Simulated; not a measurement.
`[Cu][I]` + `[SiH3]N[SiH3]` → `[SiH3][N]([SiH3])[Cu]` + HI at 500 K and 1 bar (ligand exchange at a Cu–I bond).

Isolated molecules relaxed with PBE0-D4/def2-TZVP; ΔE leaves out vibrations. CCSD(T)/CBS adds triple-zeta CCSD(T) − MP2 to the extrapolated MP2 energy (def2 sets, frozen cores). This one scheme is used for every species. Elements past krypton have def2 core potentials. For I outer-core shells are correlated without core-valence functions, which leaves a few kJ/mol of doubt a bond. Scalar relativity is left out up to krypton.

```tsv
species	CCSD(T)/CBS energy (Eh)	H − E (kJ/mol)	S (J/(mol·K))
`[Cu][I]`	-1936.97972	18.9	275.2
`[SiH3]N[SiH3]`	-637.10515	216.0	394.7
`[SiH3][N]([SiH3])[Cu]`	-2275.98935	194.5	441.7
HI	-298.03592	28.6	221.6
```

H − E and S are ideal-gas, rigid-rotor, harmonic terms from PBE0-D4/def2-TZVP. 1 Eh = 2625.50 kJ/mol, R = 8.31446 J/(mol·K).

Q: By hand: ΔE, ΔH, ΔS and ΔG.

A: ΔE = (-2275.98935) + (-298.03592) − (-1936.97972) − (-637.10515) = 0.05960 Eh = 156.5 kJ/mol. Δ(H − E) = 194.5 + 28.6 − 18.9 − 216.0 = -11.8, so ΔH = 144.7 kJ/mol. ΔS = 441.7 + 221.6 − 275.2 − 394.7 = -6.6 J/(mol·K). ΔG = 144.7 − 500 × (-6.6)/1000 = 148.0 kJ/mol.

Q: By hand: the equilibrium constant, and the temperature at which ΔG would vanish if ΔH and ΔS stayed fixed.

A: log₁₀ K = −ΔG/(RT ln 10) = -15.5. ΔH and −TΔS have one sign here, so there is no such temperature.

The number of gas molecules stays the same, so ΔS is small and ΔH decides. A doubt of 5 kJ/mol in ΔE shifts log₁₀ K by 0.5 here. Modes under 60 cm⁻¹, often nearly free rotors, make the harmonic entropy too high. These are equilibria of isolated gas molecules and say nothing of rates. Largest T1 diagnostic: 0.026 (customary marks: 0.02 for closed shells, 0.045 for open ones).

Wall-clock times of runs on species here (2 to 10 atoms): PBE0-D4/def2-TZVP relaxation (4 runs), 2 to 63 s each; PBE0-D4/def2-TZVP vibrational analysis (4 runs), 3.6 s to 2.8 min each. They ran on 2 to 4 threads of AMD EPYC 7R13 or Arm Neoverse V2 (where recorded). Some hosts were shared, so the times are rough. The program was a development build.
